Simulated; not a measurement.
Relaxation of cis-NiI2(PMe2H)2 (C₄H₁₄I₂NiP₂) with RKS r2SCAN-D4/def2-SVP.

```sh
$ dft run in.yaml --threads 6 --pin off --events-out ev --progress --plain --max-ram 7833MiB
```

```yaml
crystal:
  periodic: [false, false, false]
  atoms:
    - {symbol: Ni, position_ang: [0.953660, 0.954600, -0.015190]}
    - {symbol: I, position_ang: [3.400730, 0.838360, 0.107670]}
    - {symbol: I, position_ang: [0.833230, 3.403620, -0.016300]}
    - {symbol: P, position_ang: [-1.209560, 1.011800, -0.047770]}
    - {symbol: C, position_ang: [-2.076380, 1.700890, 1.402180]}
    - {symbol: C, position_ang: [-2.078000, 1.769520, -1.461910]}
    - {symbol: H, position_ang: [-1.845850, -0.248980, -0.077510]}
    - {symbol: H, position_ang: [-1.730440, 1.203220, 2.308730]}
    - {symbol: H, position_ang: [-3.147700, 1.537460, 1.285250]}
    - {symbol: H, position_ang: [-1.870300, 2.767740, 1.485890]}
    - {symbol: H, position_ang: [-1.885590, 2.841910, -1.485480]}
    - {symbol: H, position_ang: [-1.721310, 1.327470, -2.392950]}
    - {symbol: H, position_ang: [-3.147540, 1.585610, -1.359990]}
    - {symbol: P, position_ang: [1.015840, -1.208170, -0.029940]}
    - {symbol: C, position_ang: [1.858620, -2.093720, -1.383890]}
    - {symbol: C, position_ang: [1.616270, -2.056210, 1.469650]}
    - {symbol: H, position_ang: [-0.239780, -1.845760, -0.130240]}
    - {symbol: H, position_ang: [1.475360, -1.747400, -2.344170]}
    - {symbol: H, position_ang: [1.665910, -3.161620, -1.280690]}
    - {symbol: H, position_ang: [2.930880, -1.903690, -1.343540]}
    - {symbol: H, position_ang: [2.677560, -1.851610, 1.610340]}
    - {symbol: H, position_ang: [1.068840, -1.696100, 2.341590]}
    - {symbol: H, position_ang: [1.455560, -3.128940, 1.358250]}
basis:
  gaussian: {orbitals: def2-SVP}
hamiltonian: {xc: r2scan, dispersion: d4}
scf: {lower_state_search: "off"}
output: {orbitals: {seedname: orbitals}}
relax: {f_tol: 0.03, max_steps: 70}
```

Hardware: 6 threads of Intel Xeon on a shared host. Wall time 57 s.

Positions (Å) and forces (eV/Å) at steps 1, 2, 3, 4 of 4:

```xyz
23
step=1 energy=-80191.8583 eV
Ni    0.954    0.955   -0.015   -0.967   -0.976   -0.059
I     3.401    0.838    0.108    0.744    0.031    0.034
I     0.833    3.404   -0.016    0.030    0.754    0.005
P    -1.210    1.012   -0.048    0.429    0.223    0.013
C    -2.076    1.701    1.402    0.088   -0.053   -0.081
C    -2.078    1.770   -1.462    0.097   -0.059    0.066
H    -1.846   -0.249   -0.078   -0.066   -0.403   -0.013
H    -1.730    1.203    2.309    0.112   -0.131    0.274
H    -3.148    1.537    1.285   -0.381   -0.052    0.006
H    -1.870    2.768    1.486    0.119    0.298    0.007
H    -1.886    2.842   -1.485    0.116    0.295    0.008
H    -1.721    1.327   -2.393    0.115   -0.113   -0.275
H    -3.148    1.586   -1.360   -0.377   -0.059   -0.006
P     1.016   -1.208   -0.030    0.229    0.434    0.050
C     1.859   -2.094   -1.384   -0.059    0.109    0.065
C     1.616   -2.056    1.470   -0.056    0.061   -0.086
H    -0.240   -1.846   -0.130   -0.415   -0.074   -0.035
H     1.475   -1.747   -2.344   -0.095    0.112   -0.293
H     1.666   -3.162   -1.281   -0.062   -0.375   -0.003
H     2.931   -1.904   -1.344    0.293    0.115    0.023
H     2.678   -1.852    1.610    0.294    0.118    0.026
H     1.069   -1.696    2.342   -0.141    0.115    0.257
H     1.456   -3.129    1.358   -0.045   -0.368    0.015
23
step=2 energy=-80191.9569 eV
Ni    0.926    0.927   -0.014   -0.093   -0.092    0.015
I     3.476    0.877    0.108   -0.148   -0.135   -0.007
I     0.873    3.480   -0.010   -0.136   -0.148   -0.007
P    -1.224    0.979   -0.047    0.350    0.200    0.004
C    -2.066    1.682    1.417   -0.048   -0.021   -0.058
C    -2.063    1.743   -1.483   -0.040   -0.024    0.052
H    -1.833   -0.309   -0.077   -0.054   -0.066    0.000
H    -1.705    1.184    2.326    0.041   -0.041    0.057
H    -3.151    1.536    1.327   -0.089   -0.001    0.022
H    -1.833    2.752    1.489    0.053    0.073   -0.018
H    -1.842    2.817   -1.502    0.054    0.074    0.020
H    -1.691    1.293   -2.412    0.041   -0.039   -0.056
H    -3.147    1.580   -1.405   -0.086    0.000   -0.023
P     0.982   -1.223   -0.022    0.209    0.351   -0.004
C     1.832   -2.073   -1.402   -0.033   -0.051    0.054
C     1.597   -2.053    1.489   -0.013   -0.045   -0.058
H    -0.301   -1.834   -0.125   -0.072   -0.056   -0.002
H     1.440   -1.707   -2.359   -0.036    0.042   -0.057
H     1.661   -3.155   -1.326    0.001   -0.084   -0.025
H     2.905   -1.854   -1.357    0.070    0.055    0.026
H     2.660   -1.818    1.620    0.073    0.052   -0.012
H     1.047   -1.685    2.364   -0.045    0.040    0.056
H     1.457   -3.139    1.400    0.000   -0.084    0.021
23
step=3 energy=-80191.9683 eV
Ni    0.902    0.903   -0.011    0.026    0.026    0.012
I     3.449    0.794    0.111   -0.075    0.118   -0.001
I     0.789    3.452   -0.010    0.118   -0.075    0.004
P    -1.235    0.993   -0.046    0.149   -0.031   -0.002
C    -2.075    1.702    1.419   -0.057    0.004    0.010
C    -2.066    1.760   -1.486   -0.057    0.002   -0.013
H    -1.853   -0.295   -0.075   -0.048   -0.021    0.000
H    -1.712    1.200    2.328    0.003   -0.004   -0.004
H    -3.165    1.566    1.335    0.015   -0.003    0.007
H    -1.827    2.770    1.488    0.002   -0.019   -0.007
H    -1.827    2.833   -1.505    0.004   -0.021    0.006
H    -1.689    1.303   -2.413    0.003   -0.005    0.006
H    -3.155    1.610   -1.418    0.017   -0.003   -0.010
P     0.995   -1.234   -0.019   -0.029    0.148   -0.005
C     1.846   -2.077   -1.405   -0.003   -0.061   -0.012
C     1.619   -2.061    1.491    0.009   -0.055    0.009
H    -0.288   -1.854   -0.119   -0.023   -0.048    0.005
H     1.447   -1.706   -2.360   -0.005    0.004    0.007
H     1.687   -3.165   -1.339   -0.003    0.018   -0.011
H     2.919   -1.844   -1.361   -0.020    0.004    0.005
H     2.681   -1.807    1.620   -0.020    0.002   -0.008
H     1.064   -1.692    2.367   -0.005    0.003   -0.004
H     1.493   -3.152    1.410   -0.002    0.016    0.006
23
step=4 energy=-80191.9751 eV
Ni    0.909    0.910   -0.009    0.012    0.012    0.011
I     3.446    0.830    0.114   -0.011    0.003   -0.001
I     0.825    3.449   -0.007    0.004   -0.010    0.000
P    -1.224    0.987   -0.045    0.005   -0.024   -0.005
C    -2.072    1.693    1.417   -0.018    0.018    0.011
C    -2.059    1.748   -1.485   -0.016    0.016   -0.012
H    -1.847   -0.299   -0.074   -0.002   -0.011    0.001
H    -1.709    1.193    2.327    0.003    0.000    0.000
H    -3.161    1.554    1.331    0.010   -0.001    0.000
H    -1.826    2.762    1.485    0.001    0.000    0.004
H    -1.821    2.821   -1.505    0.002   -0.001   -0.005
H    -1.681    1.290   -2.411    0.003   -0.001    0.001
H    -3.147    1.596   -1.418    0.010   -0.001   -0.001
P     0.989   -1.223   -0.018   -0.023    0.005   -0.005
C     1.832   -2.071   -1.405    0.014   -0.016   -0.011
C     1.612   -2.056    1.490    0.019   -0.017    0.011
H    -0.292   -1.848   -0.115   -0.011   -0.003    0.004
H     1.432   -1.698   -2.359   -0.001    0.004    0.001
H     1.671   -3.158   -1.339   -0.001    0.011   -0.001
H     2.906   -1.839   -1.362    0.000    0.002   -0.005
H     2.674   -1.804    1.618   -0.001    0.002    0.004
H     1.058   -1.689    2.366   -0.001    0.003    0.000
H     1.484   -3.147    1.405    0.000    0.010   -0.001
```

In the def2 sets I takes a core potential; there is no spin–orbit coupling. The restricted singlet is unstable towards broken spin symmetry in Hartree–Fock (as tested in another run); at r2SCAN-D4/def2-SVP this wasn't settled. At r2SCAN-D4/def2-SVP a triplet of charge 0 lies 0.24 eV below the restricted singlet, each at its own geometry.
